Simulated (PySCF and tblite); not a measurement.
The numbers below are computed, except where a source is named.
5 regioisomers of C₄H₄BrNO₂:

| isomer | SMILES |
| --- | --- |
| A | [CH3:1][O:2][c:3]1[cH:4][c:5]([Br:6])[o:7][n:8]1 |
| B | [CH3:1][O:2][c:3]1[cH:4][c:5]([Br:6])[n:7][o:8]1 |
| C | [CH3:1][O:2][c:3]1[n:4][o:5][cH:6][c:7]1[Br:8] |
| D | [CH3:1][O:2][c:3]1[cH:4][o:5][n:6][c:7]1[Br:8] |
| E | [CH3:1][O:2][c:3]1[o:4][n:5][cH:6][c:7]1[Br:8] |

Protocol: conformer search, at most 3 conformers an isomer, GFN2-xTB geometries, energies B3LYP/def2-SVP (IEF-PCM, dimethylsulfoxide) (D3(BJ) added where defined), weights at 298.15 K with GFN2-xTB thermal terms. Programs: PySCF with density fitting and tblite.

Rank the isomers by free energy at 298.15 K.


```
isomer  ΔG (kcal/mol)  ΔE, lowest conformer  conformers  largest weight %  rms dipole (D)
     B            0.0                   0.0           2                87            5.88
     A            2.0                   1.9           1               100            2.25
     C            2.1                   2.1           1               100            0.66
     E            2.6                   2.7           1               100            2.39
     D            7.4                   7.4           1               100            5.38
```

The search found a single conformer for at least one isomer; other rotamers may be missing.

Cost: the run behind this (12 atoms in its input) took 5.7 min (wall time) on one thread of Arm Neoverse V1, with a peak memory of 0.96 GiB. The host was shared with other jobs, which can slow a run.
